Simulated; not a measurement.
Spin states of [HSiO]+ (the H–Si–O isomer, with hydrogen on silicon, not SiOH+), started from a rough xTB geometry. Each multiplicity (1, 3) was relaxed separately, from its own r2SCANh/def2-TZVP geometry; that of the singlet:

```xyz
3

O      1.4837    -0.0510     0.0213
Si    -0.0014     0.0001     0.0000
H     -1.4823     0.0510    -0.0213
```

Charge 1. Energies are electronic, without zero-point terms. Only these multiplicities were tried. The multiplicity alone is fixed; the spatial state is the one that the search reached.

Results with frozen-core CCSD(T)/def2-TZVP (restricted for the singlet, unrestricted otherwise):

| state | ΔE (kcal/mol) | <S²> of the reference | point group | bonding | Hessian |
|---|---|---|---|---|---|
| singlet | 0.0 | 0.00 | C∞v | same bonds | minimum |
| triplet | 51.3 | 2.02 | Cs | same bonds | minimum |

- singlet: distances H3–Si2 1.482 Å.
- triplet: distances H3–Si2 1.500 Å.

singlet: The T1 diagnostic is 0.032, a warning sign for a single-reference method.
